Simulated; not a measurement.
Reactions of C₂H₇AlSe (`[CH3][AlH][Se]C`).

Computed with an electronic-structure code on PBE0-D4/def2-TZVP structures; ΔE is electronic, products minus reactants. CCSD(T)/CBS is the MP2 limit (def2-TZVPP, def2-QZVPP) plus CCSD(T) − MP2 in def2-TZVPP, frozen cores. This one scheme is used for every species. Elements past krypton have def2 core potentials. For Ga, Se, Te outer-core shells are correlated without core-valence functions, which leaves a few kJ/mol of doubt a bond. Scalar relativity is left out up to krypton. Each species was taken in one conformer, which may not be the lowest. Close contacts that the SMILES don't draw, and that count in the energies: H···Al 1.94 Å in `B[Se][AlH][CH3]`.

**Question.** Order these by ΔE at CCSD(T)/CBS, lowest first. (An estimate is asked.)
A. `[CH3][AlH][Se]C` + `O[SiH3]` → `C[Se][SiH2]O` + `[CH3][AlH2]`
B. `[CH3][AlH][Se]C` + `CCBS` → `[CH3][AlH][BH]S` + `CC[Se]C`
C. `[CH3][AlH][Se]C` + `FCS` → `[CH3][AlH][S]CF` + `C[SeH]`
D. `[CH3][AlH][Se]C` + `C[SiH2][Te][SiH3]` → `C[SiH2][Se]C` + `[CH3][AlH][Te][SiH3]`
E. `[CH3][AlH][Se]C` + `C#[C][GaH][CH3]` → `C#[C][AlH][CH3]` + `[CH3][GaH][Se]C`
F. `[CH3][AlH][Se]C` + `CC=S` → `C[Se]CC=S` + `[CH3][AlH2]`
G. `[CH3][AlH][Se]C` + BH₃ → `B[Se][AlH][CH3]` + CH₄
H. `[CH3][AlH][Se]C` + `O[SiH2]CBS` → `C[Se][AlH][BH]S` + `CC[SiH2]O`

**Answer.** G (-1.67 eV), E (-0.13 eV), D (-0.04 eV), C (+0.08 eV), A (+0.63 eV), H (+0.89 eV), F (+1.60 eV), B (+1.90 eV).

Largest T1 diagnostic: 0.016, for `CC=S`.

Wall-clock times of runs on species here (4 to 12 atoms): PBE0-D4/def2-TZVPP single point (24 runs), 0.25 to 5.5 s each; MP2/def2-QZVPP single point (19 runs), 4.3 to 45 s each; PBE0-D4/def2-TZVP relaxation (24 runs), 0.85 s to 1.9 min each; PBE0-D4/def2-TZVP vibrational analysis (17 runs), 1.7 s to 4.3 min each. They ran on 2 to 4 threads of various AMD EPYC, Arm Neoverse and Intel Xeon processors (where recorded). Some hosts were shared, and the program was a development build.
